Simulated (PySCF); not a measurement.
## cis-Ru(CN)2(CO)4 (SMILES N#[C][Ru]([C]#N)(<-[C-]#[O+])(<-[C-]#[O+])(<-[C-]#[O+])<-[C-]#[O+]): shieldings with and without spin–orbit coupling

Cartesian coordinates in Å; atom numbers follow the order of the lines, from 1:
```xyz
13

Ru   -0.108   -0.003   -0.111
C    -0.108   -0.021    1.930
N    -0.150   -0.032    3.091
C     0.021    0.015   -2.068
O     0.124    0.027   -3.195
C     1.933    0.000   -0.063
N     3.094   -0.001   -0.074
C    -2.067   -0.007   -0.026
O    -3.196   -0.011    0.053
C     0.047    1.943    0.065
O     0.187    3.053    0.216
C     0.054   -1.952    0.035
O     0.199   -3.063    0.170
```

Level of theory for the GIAO shieldings: PBE0/pcSseg-1 (x2c-TZVPall-2c with s functions decontracted on Ru), no solvent, Gaussian nuclear model, structure from PBE0-D3(BJ)/def2-SVP (PySCF 2.14.0).

Equivalent atoms are averaged.

Isotropic shieldings, SFX2C-1e:
```csv
atoms,σ (ppm)
Ru1,71
O5/O9,-88.4
O11/O13,-91.4
N3/N7,-118.1
C2/C6,66.1
C4/C8,-21.4
C10/C12,-21.2
```

(1) Give the shieldings of the two-component calculation and the changes.

(2) How much does spin–orbit coupling lower the total energy, and what happens to the HOMO–LUMO gap?

Answers

(1) 
```tsv
atoms	place against the nearest atom past Zn	spin change	σ, full (ppm)
Ru1	itself	+542	613
O5/O9	2 bonds away	+1.1	-87.3
O11/O13	2 bonds away	+1.4	-90.0
N3/N7	2 bonds away	+1.0	-117.2
C2/C6	bonded	+14.9	81.0
C4/C8	bonded	+11.7	-9.6
C10/C12	bonded	+12.6	-8.6
```

Spin change: spin–orbit X2C less spin-free X2C; at a heavy nucleus it also holds the spin-dependent field terms, which shield all compounds of the element alike (a few ppm at F already). Among H and C the largest spin change is at C2/C6 (bonded): shielded by 14.9 ppm, so its chemical shift falls against a spin-free estimate.

(2) With screened-nuclear spin–orbit coupling the energy falls by 9.7 eV, nearly all of it in the cores of the heavy atoms; the gap goes from 6.17 to 6.16 eV.

Cost: of two timed runs behind this (inputs of 13 atoms), the shorter took 3.4 min of wall time and the longer 13 min, on one thread of Arm Neoverse V2. The hosts were shared with other jobs.
